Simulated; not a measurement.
Task: The americium ion Am2+, [Rn] 5f7. All-electron calculation, non-relativistic Kohn-Sham, exchange-only B88, spin-polarised, spherical densities, point nucleus. Program: a radial shooting solver on a logarithmic mesh with Libxc functionals. Every spin shell is full or empty, so the densities are truly spherical. Functionals are evaluated on that one density, not self-consistently. Rank these exchange functionals by their error against the exact value of the orbitals, and give that value: LDA, PBEsol, revPBE, OPTX, WC, EV93, revTPSS, MS2, Tao-Mo, MVS.

Result: Exact: -454.522 hartree. From best to worst, with 100 (|E| - |E exact|)/|E exact| (equal figures are ties): MVS +0.04, revPBE -0.26, EV93 -0.55, WC -0.58, MS2 -0.67, Tao-Mo -0.83, revTPSS -0.89, PBEsol -1.67, OPTX +2.10, LDA -3.52.

Cost: the calculation behind this took 0.47 s of wall time on one thread (processor not recorded).
